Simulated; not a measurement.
Consider the cleavage of the Ge–B bond: `[CH3][GeH2][B](O)O` + `C#CO` → `C#C[O][GeH2][CH3]` + `OBO`.

Gas-phase electronic energies from the program, PBE0-D4/def2-TZVP geometries. CCSD(T)/CBS adds triple-zeta CCSD(T) − MP2 to the extrapolated MP2 energy (def2 sets, frozen cores). This one scheme is used for every species. DFT in def2-TZVPP. For Ge outer-core shells are correlated without core-valence functions, which leaves a few kJ/mol of doubt a bond. Scalar relativity is left out up to krypton. Each species was taken in one conformer, which may not be the lowest.

Question: Is it downhill or uphill in electronic energy at CCSD(T)/CBS, and by how much? (Estimate.)

Answer: the program gave: Downhill: ΔE = -73.2 kJ/mol.

Question: What do these levels give: PBE0-D4, ωB97X-V, ωB97M-V, B2PLYP, PBE, PBE0, HF/def2-TZVPP, SCS-MP2/def2-TZVPP, CCSD/def2-TZVPP, CCSD(T)/def2-TZVPP, MP2/def2-QZVPP, MP2/CBS(def2)? (Best estimate.)

Answer: Computed: PBE0-D4 -66.0, ωB97X-V -76.7, ωB97M-V -74.9, B2PLYP -81.5, PBE -61.7, PBE0 -65.6, HF/def2-TZVPP -99.0, SCS-MP2/def2-TZVPP -85.6, CCSD/def2-TZVPP -77.2, CCSD(T)/def2-TZVPP -75.8, MP2/def2-QZVPP -81.2, MP2/CBS(def2) -79.5 kJ/mol.

Largest T1 diagnostic among the species: 0.013.

From PBE to PBE0 (25 % exact exchange), in def2-TZVPP and without D4, ΔE moves by −3.9 kJ/mol. In def2-TZVPP, CCSD(T) changes the Hartree–Fock value by +23.2 kJ/mol (the triples alone add +1.4 kJ/mol) and MP2 changes it by +16.9 kJ/mol.

Wall-clock times of runs on species here (5 to 12 atoms): PBE0-D4/def2-TZVPP single point (4 runs), 0.45 to 4.9 s each on 2 to 4 threads; wB97M-V/def2-TZVPP single point (4 runs), 1.7 to 14 s each on 2 to 4 threads; MP2/def2-QZVPP single point (2 runs), 25 to 29 s each on 4 threads; CCSD(T)/def2-TZVPP single point (4 runs), 2.7 s to 5.9 min each on 2 to 4 threads. They ran on AMD EPYC 7R13 or Arm Neoverse V2. The hosts were shared with other jobs. The program was a development build.
